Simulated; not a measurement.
The numbers below are computed, except where a source is named.
Species: La2+. Configuration: [Xe] 5d0.5 6p0.5 (fractional occupations, a model configuration).

Code: a radial shooting solver on a logarithmic mesh with Libxc functionals. Model: scalar-relativistic Kohn-Sham, XLYP, spin-unpolarised, spherical densities, point nucleus.

Energy parts (hartree):
total: -8493.9638
kinetic: 8985.5035
electron-nucleus: -20525.5604
Hartree: 3250.1877
exchange-correlation: -204.0945

Orbitals (lengths in bohr, moments of r in powers of bohr; <r^-3> diverges for s and p1/2; r(90%) holds 90 % of the orbital's charge):
| orbital | occ. | eigenvalue (hartree) | <r^2> | r(90%) | <r^-3> |
|---|---|---|---|---|---|
| 1s | 2 | -1424.973 | 0.0008535 | 0.0452 | - |
| 2s | 2 | -227.2880 | 0.01362 | 0.166 | - |
| 2p | 6 | -203.7668 | 0.01084 | 0.153 | 7491 |
| 3s | 2 | -49.02267 | 0.09293 | 0.419 | - |
| 3p | 6 | -41.51372 | 0.09297 | 0.424 | 1486 |
| 3d | 10 | -30.72482 | 0.07971 | 0.407 | 203.9 |
| 4s | 2 | -10.31583 | 0.4826 | 0.939 | - |
| 4p | 6 | -7.87400 | 0.5460 | 1.01 | 317.5 |
| 4d | 10 | -4.34217 | 0.6830 | 1.15 | 35.59 |
| 5s | 2 | -1.94878 | 2.686 | 2.22 | - |
| 5p | 6 | -1.33308 | 3.578 | 2.59 | 47.87 |
| 5d | 0.5 | -0.58177 | 7.562 | 3.86 | 3.036 |
| 6p | 0.5 | -0.39756 | 21.85 | 6.31 | 7.650 |

The highest occupied level is 6p at -10.818 eV. Summed over all electrons, <r^2> = 54.25 bohr^2, which gives a Langevin (diamagnetic) susceptibility term of -43 x 10^-6 cm^3/mol.

The run behind this took 0.18 s of wall time on one thread (processor not recorded).
